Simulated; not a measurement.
Reactions of CH7NOSi, SMILES `CN[SiH2]O`.

Calculated with an electronic-structure code (gas phase, PBE0-D4/def2-TZVP geometries, no zero-point term in ΔE). CBS: MP2 limit from def2 TZ/QZ plus the TZ coupled-cluster correction, frozen cores. This one scheme is used for every species. DFT in def2-TZVPP. B3LYP here is the variant with VWN-RPA as its local correlation; programs differ in this. Open shells (•) are unrestricted, without spin–orbit coupling. For As outer-core shells are correlated without core-valence functions, which leaves a few kJ/mol of doubt a bond. Scalar relativity is left out up to krypton. One conformer a species, not always the lowest.

```csv
reaction,B3LYP-D4 (kJ/mol),HF/CBS(def2) (kJ/mol),CCSD(T)/CBS(def2) (kJ/mol)
`CN[SiH2]O` → `C[SiH](N)O`,-85,-81,-90
`CN[SiH2]O` + H₂ → silanol + CH₃NH₂,50,30,51
`CN[SiH2]O` + `BN` → `BN[SiH2]NC` + H₂O,53,59,47
`CN[SiH2]O` + `C=N` → `C=N[SiH2]NC` + H₂O,58,67,57
`CN[SiH2]O` + CH₃OH → `CN[SiH2]OC` + H₂O,-4,2,-5
`CN[SiH2]O` → `C[NH]`• + `O[SiH2]`•,426,329,456
`CN[SiH2]O` → `N[SiH2]CO`,132,150,135
`CN[SiH2]O` → `CO[SiH2]N`,11,6,14
`CN[SiH2]O` + HCl → `CN[SiH2]Cl` + H₂O,-7,-2,-10
`CN[SiH2]O` + arsine → `O[SiH2][AsH2]` + CH₃NH₂,43,51,41
```

Largest T1 diagnostic: 0.015, for `O[SiH2]`•.

Wall times of runs on species here: PBE0-D4/def2-TZVP vibrational analysis (16 runs), 0.15 s to 3.1 min each. They ran on 2 threads of various AMD EPYC and Arm Neoverse processors (where recorded). Some shared hosts; development build.
